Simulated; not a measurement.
Energy difference R1 + R2 → P1, each structure at its B3LYP-D3(BJ)/def2-TZVP stationary point, reached from a drawn start (curvature not checked).
R1, H2O (SMILES O) (charge 0, multiplicity 1):
```xyz
3

O      0.000     0.000     0.390
H      0.000     0.765    -0.195
H      0.000    -0.765    -0.195
```
R2, CH2O3 (SMILES O=C(O)O) (charge 0, multiplicity 1):
```tsv
atom	x (Å)	y (Å)	z (Å)
O	1.1083	-0.6205	0.0439
C	-0.0040	0.1222	-0.0110
O	-0.0428	1.3192	-0.1187
O	-1.0658	-0.6884	0.0739
H	1.8546	-0.0084	-0.0195
H	-1.8503	-0.1241	0.0315
```
P1, CH4O4 (SMILES O.O=C(O)O) (charge 0, multiplicity 1):
```xyz
9

O      1.106    -0.278    -0.375
C      0.132     0.260    -1.129
O      0.294     1.029    -2.034
O     -1.045    -0.214    -0.699
H      1.944     0.087    -0.690
H     -1.729     0.187    -1.253
O     -0.146    -0.243     2.429
H     -1.015    -0.423     2.054
H      0.459    -0.405     1.696
```

P less R. No zero-point or thermal terms. One arrangement of each flexible species, with no search for the lowest. No counterpoise correction.

Frozen-core correlation throughout.

Codes used: unnamed code (Gaussian basis) for Hartree–Fock, density functionals and correlated methods. No computed number here is a measurement.

Total energies in hartree:

| structure | PBE/def2-TZVPPD | r2SCAN/def2-TZVPPD | CCSD(T)/aug-cc-pVTZ |
|---|---|---|---|
| R1 | -76.383563 | -76.425530 | -76.342293 |
| R2 | -264.858425 | -265.003933 | -264.678585 |
| P1 | -341.245339 | -341.433740 | -341.026003 |

Question: Work out the reaction energy at each level in kcal/mol (1 hartree = 627.50947 kcal/mol), and say how far PBE/def2-TZVPPD lies from CCSD(T)/aug-cc-pVTZ.

Answer: 
- PBE/def2-TZVPPD: (-341.245339) − (-76.383563) − (-264.858425) = -0.003351 hartree = -2.10 kcal/mol
- r2SCAN/def2-TZVPPD: (-341.433740) − (-76.425530) − (-265.003933) = -0.004277 hartree = -2.68 kcal/mol
- CCSD(T)/aug-cc-pVTZ: (-341.026003) − (-76.342293) − (-264.678585) = -0.005125 hartree = -3.22 kcal/mol
PBE/def2-TZVPPD less CCSD(T)/aug-cc-pVTZ: 1.12 kcal/mol. CCSD(T)/aug-cc-pVTZ is the level counted from, the highest shown, and no exact or measured value.

The program is a quantum-chemistry and plane-wave code.
